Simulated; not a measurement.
Question: Name a neutral molecule of B, C, N and H with LUMO energy (ωB97M-V/def2-TZVPP) between 1.70 and 2.00 eV and LUMO energy (PBE0/def2-TZVPP) between 0.15 and 0.45 eV (PBE0-D4/def2-TZVP geometry).

Answer: `BN(C)C` (1.90 eV, 0.17 eV); `BN(C)CC` (1.93 eV, 0.21 eV). Other molecules can fit too; these were computed, each in one conformer that needn't be the lowest.

Wall times of runs on species here: PBE0-D4/def2-TZVP vibrational analysis (2 runs), 5 to 17 min each. They ran on 2 to 4 threads of Intel Xeon at 2.5 GHz (where recorded). Some shared hosts; development build.
